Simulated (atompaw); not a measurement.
# titanium: PAW (atompaw) pseudisation with LDA (PW92), scalar-relativistic reference atom.

Input for atompaw 4.2.0.5:

```
Ti 22
LDA-PW scalarrelativistic loggrid 1500 logderivrange -2 5 176
4 4 3 0 0 0
4 1 0
3 2 2
0 0 0
c
c
c
v
c
c
v
v
2
3.00 2.15 2.05 2.50
y
3.75
n
y
3.4
n
y
1.85
n
custom polynom2 7 10 vanderbiltortho besselshape
bessel
3.00
3.00
3.00
3.00
1.95
1.95
PWSCFOUT
UPFDX 0.0125d0 UPFXMIN -7.d0 UPFZMESH 22.d0
END
```

Command:

```bash
atompaw < Ti.input > Ti.log
```

The program printed (summary file):

```
Completed calculations for Ti (AE)

 Exchange-correlation type: LDA, Perdew-Wang correlation

 Radial integration grid is logarithmic
 r0 =   3.7230371E-04 h =   8.1906817E-03   n =      1500 rmax =   8.0000000E+01

 Scalar relativistic calculation

 AEatom converged in  33 iterations
   nz     =  22.00
   delta  =       2.470139058980E-17

 All Electron Orbital energies:
  n  l      occupancy      energy
  1  0      2.0000000E+00 -3.5691377E+02
  2  0      2.0000000E+00 -3.9355911E+01
  3  0      2.0000000E+00 -4.5765700E+00
  4  0      2.0000000E+00 -3.3764006E-01
  2  1      6.0000000E+00 -3.2631242E+01
  3  1      6.0000000E+00 -2.8510215E+00
  4  1      0.0000000E+00 -1.1285562E-01
  3  2      2.0000000E+00 -3.2810977E-01

 Total energy
   Total                    :    -1703.44924618300138

 ---
 Completed calculations for Ti (SC)

 Exchange-correlation type: LDA, Perdew-Wang correlation

 Radial integration grid is logarithmic
 r0 =   3.7230371E-04 h =   8.1906817E-03   n =      1500 rmax =   8.0000000E+01

 Scalar relativistic calculation

 SCatom converged in   1 iterations
   nz     =  22.00
   delta  =       3.136811910073E-18

 Valence Electron Orbital energies:
  n  l      occupancy      energy
   4  0      2.0000000E+00 -3.3764006E-01
   4  1      0.0000000E+00 -1.1285562E-01
   3  2      2.0000000E+00 -3.2810977E-01

 Total energy
   Total                    :    -1703.44924618298182
   Valence                  :      -83.32927255377376

 PAW parameters:
       lmax =            2
         rc =    3.0211434265626753
        irc =         1100
   rc_shape =    2.1592657774775876
    rc_vloc =    2.0556980430715082
    rc_core =    2.5023346398085269
   Vloc: truncated form - Vps(r)=A.sin(qr)/r for r<rc
   Projector type: improved polynomial pseudization + Vanderbilt ortho.
   Bessel compensation charge shape zeroed at   2.1593E+00

 Number of basis functions     6
 No.   n  nodes  l      Energy         Cp coeff         Occ
  1    4    3    0   -0.3376401E+00  0.1921062E+01  0.2000000E+01
  2  999    4    0    0.3750000E+01  0.7133196E+00  0.0000000E+00
  3    4    2    1   -0.1128556E+00  0.7438562E+01  0.0000000E+00
  4  999    3    1    0.3400000E+01  0.6583776E+00  0.0000000E+00
  5    3    0    2   -0.3281098E+00  0.1023093E+02  0.2000000E+01
  6  999    1    2    0.1850000E+01  0.6976708E+02  0.0000000E+00

 Eigenvalues of overlap operator (in the basis of projectors):
    1        1.67710343E+00
    2        3.26123202E+00
    3        4.25171974E+00
    4        2.51864271E+01
    5        2.53472268E+01
    6        1.69170241E+02

 Orbital leakage outside PAW augmentation regions
   orb  is_core?  %out_of_sphere
   1 0    T          -0.00
   2 0    T           0.00
   3 0    T           0.03
   4 0    F          59.32
   2 1    T           0.00
   3 1    T           0.17
   4 1    F          82.84
   3 2    F           8.56

 Summary of PAW energies
   Total valence energy     :    -83.32927504065644
   Smooth energy            :      8.14240881992892
   One center               :    -91.47168386058536
   Smooth kinetic           :      4.20879614201902
   Vloc energy              :      0.48170371275404
   Smooth exch-corr         :     -2.04664691087322
   One-center xc            :    -78.02856115002362
```

The run took about 4.8 s on one core of a shared server CPU.
